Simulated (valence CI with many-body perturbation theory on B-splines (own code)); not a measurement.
Results of a calculation; reference values are marked as such.
**Hyperfine factors and g values of Md35+**

Level of theory: valence CI with perturbative core correlation (CI+MBPT): six valence electrons over a frozen Dirac-Fock core [Kr] 4d10 4f14, radial functions for each j: 9 s, 9 p, 8 d, 6 f, 3 g, 1 h, with the one-electron correlation potential Σ1, the two-electron term Σ2, the three-electron term Σ3, Breit, model QED; selected CI, second order for the rest, scaled by the run's own slope (own B-spline code, finite nucleus).

The last digits are not significant, and no measured levels were compared; by estimate large intervals hold to a few tenths of a per cent, small ones and those within an open d or f shell to about a per cent. Among the levels kept, up to 330 cm⁻¹ of a level comes from second order outside the variational space, and about a tenth of that is noise between levels of different J, which matters for small intervals. The list stops below the first excitations out of the core.

A/g_I is the dipole constant over the nuclear g factor μ/I (μ in nuclear magnetons, uniformly magnetised nucleus), B/Q the quadrupole constant per barn. Both hold the static response of the core; the bare values leave it out. Large factors of s and p1/2 electrons are usually good to 5 to 10 %; those of open d and f shells near neutrality can be off by tens of per cent, and small factors of p3/2, d and f electrons come from cancelling terms and can be off by a factor of two or in sign, in half-filled shells by more. B is blank for J = 1/2, where it vanishes, and for nearly pure S terms. Energies count from the lowest level. Levels with J = 0 are left out.

Levels are named by their leading jj configuration (3d3/2^4 stands for four electrons in 3d with j = 3/2), which in mixed levels can hold well under half, so a name can repeat and another be missing.

| Level | E (cm⁻¹) | g | A/g_I (MHz) | A/g_I bare | B/Q (MHz/b) | B/Q bare |
| --- | --- | --- | --- | --- | --- | --- |
| (5s^2 5p1/2^2 5p3/2^2) J=2 | 0 | 1.338 | 46400 | 42600 | 9140 | 8760 |
| (5s^2 5p1/2 5p3/2^3) J=1 | 1031900 | 1.499 | -172000 | -169000 | -55000 | -52500 |
| (5s^2 5p1/2 5p3/2^3) J=2 | 1056900 | 1.156 | 266000 | 255000 | -119000 | -114000 |
| (5s^2 5p1/2^2 5p3/2 5d3/2) J=2 | 1060000 | 1.048 | 35800 | 33300 | -2090 | -2100 |
| (5s^2 5p1/2^2 5p3/2 5d3/2) J=1 | 1080400 | 1.119 | 30700 | 28300 | -48900 | -46100 |
| (5s^2 5p1/2^2 5p3/2 5d3/2) J=3 | 1083100 | 1.098 | 34400 | 31900 | 116000 | 109000 |
| (5s^2 5p1/2^2 5p3/2 5d5/2) J=4 | 1252200 | 1.257 | 21600 | 19900 | 117000 | 110000 |
| (5s^2 5p1/2^2 5p3/2 5d5/2) J=2 | 1274100 | 1.246 | 19600 | 18400 | -71600 | -68500 |
| (5s^2 5p1/2^2 5p3/2 5d5/2) J=3 | 1334900 | 1.206 | 19200 | 17800 | -1360 | -2170 |
| (5s^2 5p1/2^2 5p3/2 5d5/2) J=1 | 1356000 | 1.054 | -24800 | -22600 | 14200 | 13100 |
| (5s 5p1/2^2 5p3/2^3) J=2 | 1750800 | 1.488 | 635000 | 610000 | -108000 | -103000 |
| (5s 5p1/2^2 5p3/2^3) J=1 | 1822300 | 1.177 | -525000 | -508000 | -40000 | -38000 |

The run behind this needed 7.5 min of wall time on one thread of Intel Xeon at 2.3 GHz. The host was shared with other jobs.
